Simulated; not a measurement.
A set of 12 reactions (ligand exchange), with CCSD(T)/CBS values in kJ/mol:

```json
{"reaction": "`[SiH3][O][In]([Cl])[O][SiH3]` + `N[SiH](N)O` → `N[SiH](N)O[SiH3]` + `[OH][In]([Cl])[O][SiH3]`", "ΔE": "-3.9"}
{"reaction": "`CO[Si](C)(N)Br` + H–F → `CO[Si](C)(N)F` + HBr", "ΔE": "-45.5"}
{"reaction": "`OC[SiH2][AsH2]` + NH₃ → `N[SiH2]CO` + `[AsH3]`", "ΔE": "-17.0"}
{"reaction": "`C[Si]1(F)CS1` + H–F → `F[Si]1(F)CS1` + CH₄", "ΔE": "-123.7"}
{"reaction": "`BB(F)OC` + `O[Si](O)(O)O` → `BO[Si](O)(O)O` + `COBF`", "ΔE": "-159.4"}
{"reaction": "`[CH3][Cd][OH]` + H–F → `[CH3][Cd][F]` + H₂O", "ΔE": "-39.0"}
{"reaction": "`[SiH3]OC[TeH]` + `BN[SiH3]` → `BN([SiH3])[SiH3]` + `OC[TeH]`", "ΔE": "44.6"}
{"reaction": "`C=C([SiH3])[SiH2][SiH3]` + `[SiH3]S[SiH2]S` → `[SiH3]S[SiH2]S[SiH3]` + `C=C([SiH3])[SiH3]`", "ΔE": "-67.7"}
{"reaction": "`O[SiH](Cl)Br` + `[OH][AlH2]` → `O[SiH](Br)[O][AlH2]` + HCl", "ΔE": "-37.1"}
{"reaction": "`OC[SiH2][AsH2]` + HBr → `OC[SiH2]Br` + `[AsH3]`", "ΔE": "-68.0"}
{"reaction": "`C[SiH2][AsH]O` + CH₃NH₂ → `CN[AsH]O` + `C[SiH3]`", "ΔE": "13.9"}
{"reaction": "`BCN(B)C` + `FC([SiH3])S` → `BSC(F)[SiH3]` + `BN(C)C`", "ΔE": "-101.5"}
```

Calculated with an electronic-structure code (gas phase, PBE0-D4/def2-TZVP geometries, no zero-point term in ΔE). CBS: MP2 limit from def2 TZ/QZ plus the TZ coupled-cluster correction, frozen cores. This one scheme is used for every species. Functionals use def2-TZVPP. B3LYP here is the variant with VWN-RPA as its local correlation; programs differ in this. Elements past krypton have def2 core potentials. For As, Br, Cd, In, Te outer-core shells are correlated without core-valence functions, which leaves a few kJ/mol of doubt a bond. Scalar relativity is left out up to krypton. Each species was taken in one conformer, which may not be the lowest.

Problem. Give the mean, mean absolute and largest difference (level minus CCSD(T)/CBS, kJ/mol) for: PBE-D4, r2SCAN-D4, B3LYP-D4, ωB97X-V, ωB97M-V, B2PLYP, r2SCAN, PBE0, HF/def2-TZVPP, MP2/def2-TZVPP, SCS-MP2/def2-TZVPP, MP2/def2-QZVPP, MP2/CBS(def2), CCSD/CBS(def2). (An estimate is asked.)

Solution. The calculation gave: 
```json
{"level": "PBE-D4", "mean": "3.9", "mean absolute": "6.2", "largest": "13.9"}
{"level": "r2SCAN-D4", "mean": "-1.5", "mean absolute": "3.7", "largest": "-7.6"}
{"level": "B3LYP-D4", "mean": "-2.2", "mean absolute": "3.5", "largest": "-7.9"}
{"level": "ωB97X-V", "mean": "-1.3", "mean absolute": "3.3", "largest": "-7.0"}
{"level": "ωB97M-V", "mean": "-2.0", "mean absolute": "3.3", "largest": "-6.1"}
{"level": "B2PLYP", "mean": "-3.1", "mean absolute": "4.4", "largest": "-12.2"}
{"level": "r2SCAN", "mean": "-1.7", "mean absolute": "4.1", "largest": "-9.1"}
{"level": "PBE0", "mean": "2.4", "mean absolute": "4.2", "largest": "11.2"}
{"level": "HF/def2-TZVPP", "mean": "-8.6", "mean absolute": "11.5", "largest": "-24.3"}
{"level": "MP2/def2-TZVPP", "mean": "-0.8", "mean absolute": "3.4", "largest": "8.5"}
{"level": "SCS-MP2/def2-TZVPP", "mean": "-3.0", "mean absolute": "4.3", "largest": "-9.1"}
{"level": "MP2/def2-QZVPP", "mean": "-0.6", "mean absolute": "3.5", "largest": "-9.9"}
{"level": "MP2/CBS(def2)", "mean": "0.0", "mean absolute": "4.1", "largest": "-11.3"}
{"level": "CCSD/CBS(def2)", "mean": "-0.7", "mean absolute": "1.7", "largest": "-3.6"}
```

The largest T1 diagnostic in the set is 0.015, for `[OH][In]([Cl])[O][SiH3]` (customary mark 0.02).

CCSD(T)/CBS is a level of theory with its own doubt, and the functionals carry their triple-zeta basis error, so these figures describe this set and don't rank the functionals.

Wall times of runs on species here (2 to 15 atoms): PBE-D4/def2-TZVPP single point (43 runs), 0.2 to 17 s each on 2 to 4 threads, plus one NVIDIA H100 GPU for 5 of the runs; B3LYP-D4/def2-TZVPP single point (43 runs), 0.25 to 25 s each on 2 to 4 threads, plus one NVIDIA H100 GPU for 5 of the runs; CCSD(T)/def2-QZVPP single point (9 runs), 0.75 s to 2.5 min each on 2 threads, plus one NVIDIA H100 GPU for one of the runs; wB97M-V/def2-TZVPP single point (43 runs), 0.55 to 50 s each on 2 to 4 threads, plus one NVIDIA H100 GPU for 5 of the runs; PBE0-D4/def2-TZVP relaxation (43 runs), 0.65 s to 3.7 min each on 2 to 4 threads, plus one NVIDIA H100 GPU for 6 of the runs; PBE0-D4/def2-TZVP vibrational analysis (29 runs), 0.8 s to 5 min each on 2 to 4 threads. They ran on various AMD EPYC, Arm Neoverse and Intel Xeon processors (where recorded). Some hosts and some GPUs were shared, so the times are rough. The program was a development build.
